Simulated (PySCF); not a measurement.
Isomers of C8H11BO, from PBE0-D3(BJ)/def2-SVP geometry optimisation, gas phase (PySCF 2.14.0). One conformer each, no zero-point energy, no frequencies.

Question: Which is lower in electronic energy at this level?
A. `[cH:1]1[cH:2][o:3][c:4]([B:5]2[CH2:6][CH2:7][CH2:8][CH2:9]2)[cH:10]1` with O3–C4–B5–C6 4°, C4–B5–C6–C7 -171°, B5–C6–C7–C8 -30°, C6–C7–C8–C9 39°, C7–C8–C9–B5 -32°: A = 3805, B = 745.1, C = 636.6 MHz, dipole 1.35 D
B. `[CH2:1]=[CH:2][CH2:3][B:4]([CH3:5])[c:6]1[cH:7][cH:8][cH:9][o:10]1` with C1–C2–C3–B4 -91°, C2–C3–B4–C5 -83°, C3–B4–C6–C7 -174°: A = 2070, B = 969.7, C = 750.8 MHz, dipole 1.23 D

Answer: A. That is `c1coc(B2CCCC2)c1`, 19.4 kcal/mol below the other.

```json
{"SMILES": "c1coc(B2CCCC2)c1", "mapped SMILES": "[cH:1]1[cH:2][o:3][c:4]([B:5]2[CH2:6][CH2:7][CH2:8][CH2:9]2)[cH:10]1", "E (Eh)": "-410.78259", "relative (kcal/mol)": "0.0", "relative (kJ/mol)": "0.0", "dipole (D)": "1.35"}
{"SMILES": "C=CCB(C)c1ccco1", "mapped SMILES": "[CH2:1]=[CH:2][CH2:3][B:4]([CH3:5])[c:6]1[cH:7][cH:8][cH:9][o:10]1", "E (Eh)": "-410.75168", "relative (kcal/mol)": "19.4", "relative (kJ/mol)": "81.2", "dipole (D)": "1.23"}
```

As drawn, the higher has a C=C bond outside aromatic rings, which the lower lacks.

Time and hardware: of two timed runs behind this (PBE0-D3(BJ)/def2-SVP geometry optimisation; inputs of 21 atoms), the shorter needed 2.6 min of wall time and the longer 8.1 min, on one thread of Arm Neoverse V2. The hosts were shared with other jobs, which can slow a run.
